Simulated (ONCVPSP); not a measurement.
## Ra: ONCV pseudisation with LDA (Perdew-Zunger), scalar-relativistic reference atom.

- Element: radium (Ra)
- Generator: ONCVPSP 4.0.1
- Type: optimised norm-conserving Vanderbilt (ONCV)
- Functional: LDA (Perdew-Zunger)
- Relativity: scalar-relativistic
- Frozen core: [Xe] 4f14 5d10 6s2
- Valence charge: 8
- Reference configuration: 6p6 7s2
- Partial waves: 7s: rc 3.70 bohr, ncon 4, nbas 7, qcut 1.4 1/bohr, 2 projectors, debl 3.2 Ha; 6p: rc 3.05 bohr, ncon 3, nbas 8, qcut 3.6 1/bohr, 3 projectors, debl 3.8 Ha; d scattering state at 0.23 Ha: rc 3.75 bohr, ncon 5, nbas 9, qcut 2.4 1/bohr, 1 projector
- Local potential: polynomial inside 2.50 bohr (lpopt 5, dvloc0 0 Ha)
- Core correction: none

In the d channel the program set the typed energies aside and used 0.050 Ha.

Question: Estimate the cutoffs (Ha) at which the residual kinetic energy of the hardest occupied pseudo-wave falls to 1 and 0.1 mHa per electron.

Answer: 3.6 Ha and 5.1 Ha. The cutoffs count occupied waves only; projector 3 of the p channel, the hardest unoccupied one, needs 19 Ha at the loose tolerance.

Question: Does the potential have ghost states?

Answer: No bound ghost flagged; GHOST(+) flagged for s at 12.1 eV, s at 101.4 eV, p at 234.6 eV.

Its largest configuration-test error is +24 meV (6p6 7s1 7p1). 1 of 4 tests not solved or not reliable.

The ONCVPSP run behind this took 4 s of wall time on one thread (processor not recorded).
